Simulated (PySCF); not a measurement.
**Mayer bond orders and bond lengths**

Ti(OH)4 (singlet state).
Cartesian coordinates in Å at the PBE0-D3(BJ)/def2-SVP level; atoms count from 1:
```xyz
9
H4O4Ti angstrom
Ti     0.0167   -0.0053   -0.0018
O     -0.1761    0.0431    1.7748
H     -0.5008    0.7593    2.3278
O      1.7478    0.1050   -0.4339
H      2.5202    0.0002    0.1291
O     -0.8459    1.3718   -0.7474
H     -1.6743    1.3657   -1.2352
O     -0.6631   -1.5448   -0.6024
H     -0.2916   -2.1645   -1.2366
```

Bond orders from the PBE0/pcSseg-1 (pcSseg-2 on Ti) density (PySCF). Isolated species at its PBE0-D3(BJ)/def2-SVP geometry, gas phase.

(1) Give the Mayer order of every bond, beside its length.

(2) Sum the orders of all bonds at each heavy atom with more than one neighbour.

Results:

(1) 
```tsv
bond	length (Å)	Mayer order
Ti1–O2	1.788	1.104
Ti1–O4	1.788	1.104
Ti1–O6	1.788	1.105
Ti1–O8	1.787	1.105
O2–H3	0.961	0.916
O4–H5	0.962	0.916
O6–H7	0.961	0.916
O8–H9	0.961	0.916
```

(2) Ti1 4.418, O2 2.020, O4 2.020, O6 2.021, O8 2.021. Orders between atoms that aren't bonded are not in these sums.

Mayer orders depend on the basis set.

These values come from a run that also computed NMR shieldings. Time: 51 s of wall time (grids of density and orbitals included); peak memory 0.86 GiB. Hardware: one thread of an AMD EPYC, no GPU, on a shared host.
